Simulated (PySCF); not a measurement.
A PySCF script (with the pyscf-properties extension) for the NMR shieldings of SMILES [SiH3]C[C@H]1C=CO[SiH2]NC1, C5H13NOSi2, on a GFN2-xTB geometry:

```python
import basis_set_exchange as bse
import numpy as np
from pyscf import gto, dft
from pyscf.prop import nmr

atoms = """
Si   -2.810410    0.191433    1.219724
C    -1.743341    0.681531   -0.276691
C    -0.283030    0.250671   -0.149006
C    -0.167510   -1.244088   -0.067882
C     0.880183   -1.869830    0.445959
O     1.985115   -1.259604    0.920303
Si    2.771269    0.006988    0.254019
N     1.957246    0.516616   -1.169110
C     0.545107    0.808456   -1.311210
H    -4.138170    0.786150    1.039883
H    -2.946684   -1.261892    1.318773
H    -2.199771    0.715267    2.442364
H    -2.159699    0.256302   -1.192907
H    -1.780090    1.766776   -0.399376
H     0.134040    0.678043    0.771672
H    -0.994895   -1.827086   -0.439004
H     0.922893   -2.949128    0.536282
H     2.883688    0.957224    1.365227
H     4.063054   -0.468881   -0.233097
H     2.500389    1.016535   -1.855347
H     0.383192    1.896076   -1.367667
H     0.187013    0.371825   -2.254542
"""
names = dict.fromkeys(["Si", "C", "O", "N", "H"], "pcSseg-1")
basis = {el: gto.basis.parse(bse.get_basis(n, elements=[el], fmt="nwchem")) for el, n in names.items()}
mol = gto.M(atom=atoms, basis=basis, charge=0, verbose=0)
mf = dft.RKS(mol, xc="PBE0")
mf.grids.level = 2
mf.grids.alignment = dft.numint.BLKSIZE   # the property module wants whole blocks of grid points
mf.conv_tol = 1e-9
mf.kernel()

calc = nmr.RKS(mf)   # GIAO
C = mf.mo_coeff
Co = C[:, mf.mo_occ > 0]
resp = mf.gen_response(singlet=True, hermi=2)
def vind(x):   # induced exchange potential for any number of trial vectors
    d = np.einsum("pi,xij,qj->xpq", C, 2 * x.reshape(-1, C.shape[1], Co.shape[1]), Co, optimize=True)
    return np.einsum("xpq,pi,qj->xij", resp(d - d.transpose(0, 2, 1)), C, Co, optimize=True).ravel()
mo1, _ = nmr.rhf.solve_mo1(calc, with_cphf=vind)
sigma = calc.kernel(mo1)
for i, s in enumerate(sigma):   # ppm
    print("%2d %-2s %9.2f" % (i, mol.atom_pure_symbol(i), np.trace(s) / 3))
```

Problem. Give the expected output.

Solution. 
```
 0 Si    421.96
 1 C     170.93
 2 C     149.17
 3 C      68.48
 4 C      35.22
 5 O     227.49
 6 Si    385.80
 7 N     225.23
 8 C     128.67
 9 H      27.86
10 H      27.68
11 H      27.95
12 H      31.02
13 H      30.88
14 H      28.99
15 H      27.12
16 H      25.07
17 H      26.02
18 H      26.80
19 H      31.34
20 H      28.43
21 H      28.58
```

These numbers come from an equivalent density-fitted implementation of the same equations, which agrees with the script to about 0.01 ppm for H and up to a few tenths of a ppm for heavy atoms, so last digits may differ.

Problem. Turn these shieldings into chemical shifts. References, each an isolated molecule treated in the same way: $^{29}$Si (σ = 349.16 ppm) and $^{13}$C (σ = 186.93 ppm) and $^{1}$H (σ = 31.72 ppm) vs TMS; H2O for $^{17}$O (σ = 336.08 ppm); $^{15}$N (σ = 267.73 ppm) vs NH3.

Solution. Averaging equivalent atoms: Si 6: -36.6; Si 0: -72.8; C 4: 151.7; C 3: 118.4; C 8: 58.3; C 2: 37.8; C 1: 16.0; O 5: 108.6; N 7: 42.5; H 16: 6.65; H 17: 5.70; H 18: 4.91; H 15: 4.60; H 9/10/11: 3.89; H 20: 3.29; H 21: 3.13; H 14: 2.73; H 13: 0.84; H 12: 0.70; H 19: 0.37 ppm. Experimental scales use liquid or dissolved standards, which lie at an offset from isolated NH3 (liquid NH3: subtract about 20 ppm) and H2O (liquid H2O: subtract about 36 ppm).

Size and cost of the density-fitted run: 232 basis functions, 120 s wall time on 1 thread of an Arm Neoverse N1, shared host; peak memory 1.1 GiB.
